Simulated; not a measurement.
Species: C$_{3}$H$_{2}$O$_{2}$, SMILES `O=C1C=CO1` (charge 0, multiplicity 1).

Give a relaxed geometry from B3LYP-D3(BJ)/def2-TZVP.

Several could match; the one computed here: the end point of this relaxation (other conformers can exist; outside a Z-matrix the atoms follow the SMILES, hydrogens last).
Z-matrix (Å, degrees):
```
C
C 1 1.3420
H 1 1.0733 2 138.43
O 2 1.3788 1 100.79 3 179.97
H 2 1.0790 1 138.31 3 -0.03
C 1 1.4760 3 135.08 2 179.95
O 6 1.1702 1 145.17 3 0.02
```
